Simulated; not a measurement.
The numbers below are computed, except where a source is named.
The dubnium ion Db3+, configuration [Rn] 5f14 6d2. Code: a radial shooting solver on a logarithmic mesh with Libxc functionals. Model: non-relativistic Kohn-Sham, PBE, spin-polarised, spherical densities, point nucleus; open shells are filled with parallel spins first (spin-orbit coupling, left out, can overturn this in heavy ions); relativity is left out, which matters for an element this heavy.

Normalised radial functions P(r) = r R(r), r in bohr:

r	6s down	6d down
0.00252	0.0824	0.0001
0.003415	0.1007	0.0002
0.004629	0.1177	0.0005
0.006223	0.1288	0.0013
0.008434	0.1269	0.0029
0.01143	0.1019	0.0065
0.01549	0.0445	0.0141
0.02099	-0.0462	0.0289
0.02823	-0.1461	0.0546
0.03825	-0.2077	0.0954
0.05184	-0.1548	0.1456
0.07026	0.0394	0.1801
0.09523	0.2552	0.1513
0.128	0.2445	0.0242
0.1735	-0.0943	-0.1646
0.2352	-0.3961	-0.2460
0.3187	-0.1405	-0.0666
0.4319	0.4478	0.2585
0.5854	0.4661	0.3622
0.787	-0.2661	0.0639
1.067	-0.9567	-0.4301
1.446	-0.9651	-0.7599
1.959	-0.5326	-0.7627
2.655	-0.1688	-0.5282
3.57	-0.0297	-0.2532
4.838	-0.0022	-0.0723
6.557	-0.0001	-0.0108

6s down: eigenvalue -77.304 eV, 5 radial nodes at r = 0.0182, 0.0668, 0.162, 0.343, 0.718 bohr, <r> = 1.35 bohr, 90 % of the charge inside 1.92 bohr. 6d down (empty): eigenvalue -27.907 eV, 3 radial nodes at r = 0.133, 0.340, 0.820 bohr, <r> = 2.00 bohr, 90 % of the charge inside 2.97 bohr.

Time and hardware: the run behind this needed 0.33 s of wall time on one thread (processor not recorded).
